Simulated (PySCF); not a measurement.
Can point charges reproduce the dipole moment of `[SiH3]N([SiH3])[C@H]1[CH2][AlH][CH2]C1`?

Coordinates (PBE0-D3(BJ)/def2-SVP, Å) and charges (e) from the PBE0/pcSseg-1 density (PySCF):

```csv
atom,x,y,z,Mulliken,IAO,Hirshfeld,ESP-fitted
Si1,-1.981,-0.709,1.173,+0.5915,+0.6980,+0.3310,+0.5246
N2,-1.254,-0.055,-0.274,-0.9112,-0.7630,-0.2552,-0.7274
Si3,-2.174,0.612,-1.599,+0.6115,+0.7146,+0.3345,+0.4750
C4,0.205,0.121,-0.370,-0.0351,+0.0134,+0.0196,+0.7800
C5,0.971,-1.112,0.147,-0.2103,-0.2440,-0.0752,+0.2160
C6,2.492,-0.915,0.038,-0.5780,-0.6231,-0.2218,-0.6761
Al7,2.653,1.007,0.435,+0.8846,+0.8794,+0.5438,+0.8295
C8,0.732,1.402,0.303,-0.5133,-0.6302,-0.2313,-0.7702
H9,-3.448,-0.453,1.089,-0.0897,-0.1146,-0.0752,-0.0936
H10,-1.443,-0.051,2.409,-0.1001,-0.1423,-0.0852,-0.1417
H11,-1.764,-2.181,1.336,-0.0925,-0.1409,-0.0856,-0.1469
H12,-2.058,2.105,-1.691,-0.1019,-0.1469,-0.0880,-0.1121
H13,-1.664,0.061,-2.895,-0.1016,-0.1378,-0.0853,-0.1278
H14,-3.610,0.251,-1.427,-0.0940,-0.1160,-0.0744,-0.0830
H15,0.448,0.193,-1.451,+0.1186,+0.1134,+0.0309,-0.1033
H16,0.612,-2.008,-0.387,+0.1376,+0.1382,+0.0353,-0.0590
H17,0.703,-1.262,1.211,+0.1365,+0.1180,+0.0318,-0.0144
H18,2.827,-1.102,-1.001,+0.1388,+0.1416,+0.0293,+0.1163
H19,3.054,-1.626,0.664,+0.1377,+0.1461,+0.0313,+0.1252
H20,3.912,1.927,0.754,-0.2073,-0.1923,-0.1646,-0.2901
H21,0.320,1.462,1.331,+0.1361,+0.1436,+0.0262,+0.1518
H22,0.396,2.315,-0.213,+0.1422,+0.1449,+0.0282,+0.1273
```

Form Σ q r in debye for every column and set it beside the full dipole.

The full density gives (1.32, 0.11, 0.06) D, 1.33 D in size; dipole vectors point from the negative to the positive end.

```
    scheme    μx    μy    μz  size (D)  share of the full size (%)  angle to the full dipole (°)
  Mulliken  3.04  1.27  0.87      3.40                         256                            22
       IAO  1.55  1.09  0.31      1.92                         144                            31
 Hirshfeld  1.57  0.53  0.19      1.67                         125                            15
ESP-fitted  1.32  0.17  0.08      1.34                         101                             3
```

Which set comes closest?

Length of the difference vector: ESP-fitted 0.07 D, Hirshfeld 0.51 D, IAO 1.04 D, Mulliken 2.23 D. Closest: ESP-fitted. ESP charges are fitted to the potential around the molecule, whose slowest-falling term is the dipole's. 

What is left for the Hirshfeld atoms' own dipoles?

The shares of the density sum to the whole, so what Σ q r misses lies in dipoles about the nuclei. The atomic dipoles sum to (1.32, 0.11, 0.06) − (1.57, 0.53, 0.19) = (-0.25, -0.42, -0.13) D, 0.51 D in size.

With the origin at the mean of the coordinates, (-0.003, -0.001, -0.019) Å, which are the largest single terms, by size, of the ESP-fitted dipole along the direction of the full one?

Al7 +10.94, C6 -7.84, H20 -5.69, Si1 -4.98, Si3 -4.97 D; all 22 atoms together +1.33 D. The single terms depend on the origin, their sum doesn't.

Give the size of the full dipole in other units.

1.33 D = 0.523 au = 0.277 e·Å = 4.43 × 10⁻³⁰ C·m.

Geometry: PBE0-D3(BJ)/def2-SVP, one conformer, isolated molecule.

The PBE0/pcSseg-1 NMR shielding run behind this (22 atoms in its input) took 2 min of wall time on one thread of Arm Neoverse N1, with a peak memory of 1.1 GiB. The host was shared, so the time is rough.
